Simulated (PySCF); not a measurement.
**Solvent effects on NMR parameters**

Bonds (- single, = double, # triple, : aromatic): C1-C2, C2-S3, S3-C4, C4-C5, C5-C6, C6#N7. C1 carries H8, H9, H10; C2 carries H11, H12; C4 carries H13, H14; C5 carries H15, H16.

GIAO PBE0/pcSseg-1 in PySCF on one PBE0-D3(BJ)/def2-SVP conformer, non-relativistic, equivalent nuclei averaged. Solvents enter as an IEF-PCM continuum (tetrahydrofuran with ε = 7.4, dichloromethane with ε = 8.9) around the gas-phase geometry. Shifts are referred to TMS, CS2 computed in the same medium.

In tetrahydrofuran, δ in ppm: C6 128.6, C2 35.7, C4 34.8, C5 23.2, C1 18.9, S3 -4.6, H13/H14 2.64, H11/H12 2.53, H15/H16 2.43, H8/H9/H10 1.25. Dipole moment 4.33 D.

(1) How does each δ change in the more polar medium?

(2) Which nuclei move most (in ppm), and what does the model miss?

Answers

(1) 
| atoms | environment | Δδ, dichloromethane |
| --- | --- | --- |
| C6 | nitrile carbon | +0.2 |
| C2 | sp3 CH2 bonded to S | 0.0 |
| C4 | sp3 CH2 bonded to S | 0.0 |
| C5 | sp3 CH2 α to a nitrile | 0.0 |
| C1 | methyl carbon | 0.0 |
| S3 | sulfide sulfur | -0.5 |
| H13/H14 | hydrogen on an sp3 CH2 bonded to S | +0.01 |
| H11/H12 | hydrogen on an sp3 CH2 bonded to S | 0.00 |
| H15/H16 | hydrogen on an sp3 CH2 α to a nitrile | +0.01 |
| H8/H9/H10 | hydrogen on a methyl carbon | 0.00 |

Changes are relative to tetrahydrofuran. The dipole moment becomes 4.35 D in dichloromethane.

(2) S3 (sulfide sulfur, -0.5 ppm) in dichloromethane. A continuum only polarises the solute; specific hydrogen bonds, the anisotropy of aromatic solvents and changes of geometry or conformer are outside it.

Time and hardware: of two timed runs behind this (PBE0/pcSseg-1 NMR shielding; inputs of 16 atoms), the shorter needed 19 s of wall time and the longer 21 s, on one thread of Arm Neoverse V1. The hosts were shared, so the times are rough.
